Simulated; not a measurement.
Reactions of `C[SiH](C)O[SiH3]`.

Computed with an electronic-structure code on PBE0-D4/def2-TZVP structures; ΔE is electronic, products minus reactants. CCSD(T)/CBS adds triple-zeta CCSD(T) − MP2 to the extrapolated MP2 energy (def2 sets, frozen cores). This one scheme is used for every species. DFT in def2-TZVPP. B3LYP here is the variant with VWN-RPA as its local correlation; programs differ in this. Triplets are unrestricted, without spin–orbit coupling. Each species was taken in one conformer, which may not be the lowest.

| reaction | CCSD(T)/CBS(def2) (kJ/mol) |
| --- | --- |
| `C[SiH](C)O[SiH3]` + `[NH2][AlH2]` → `C[SiH](C)[NH][AlH2]` + `O[SiH3]` | 59 |
| `C[SiH](C)O[SiH3]` + H₂ → `C[SiH2]O[SiH3]` + CH₄ | ? |
| `C[SiH](C)O[SiH3]` + CH₃OH → `CO[SiH](C)C` + `O[SiH3]` | ? |
| `C[SiH](C)O[SiH3]` → `C[SiH2]O[SiH3]` + `[CH2]` (triplet) | 485 |
| `C[SiH](C)O[SiH3]` → `C[Si]C` + `O[SiH3]` | 351 |
| `C[SiH](C)O[SiH3]` + `[OH][Al]([OH])[Cl]` → `C[O][Al]([OH])[Cl]` + `C[SiH2]O[SiH3]` | ? |
| `C[SiH](C)O[SiH3]` + `[AlH3]` → `C[SiH]([AlH2])O[SiH3]` + CH₄ | 14 |
| `C[SiH](C)O[SiH3]` → `CC` + `[SiH]O[SiH3]` | 252 |
| `C[SiH](C)O[SiH3]` + H₂S → `C[SiH](S)O[SiH3]` + CH₄ | -72 |
| `C[SiH](C)O[SiH3]` → `CO[SiH3]` + `C[SiH]` | 453 |

(1) Fill in the missing values. (Best estimate.)

Largest T1 diagnostic: 0.014, for `[SiH]O[SiH3]`.

Results:

(1) The program gave: `C[SiH](C)O[SiH3]` + H₂ → `C[SiH2]O[SiH3]` + CH₄: -18.3 kJ/mol; `C[SiH](C)O[SiH3]` + CH₃OH → `CO[SiH](C)C` + `O[SiH3]`: +19.4 kJ/mol; `C[SiH](C)O[SiH3]` + `[OH][Al]([OH])[Cl]` → `C[O][Al]([OH])[Cl]` + `C[SiH2]O[SiH3]`: +110.9 kJ/mol.

Wall-clock times of runs on species here (2 to 15 atoms): PBE0-D4/def2-TZVPP single point (21 runs), 0.05 to 7 s each on 2 to 4 threads, plus one NVIDIA H100 GPU for one of the runs; PBE0-D4/def2-TZVP vibrational analysis (17 runs), 0.15 s to 6.1 min each on 2 to 4 threads. They ran on various AMD EPYC, Arm Neoverse and Intel Xeon processors (where recorded). Some hosts and some GPUs were shared with other jobs. The program was a development build.
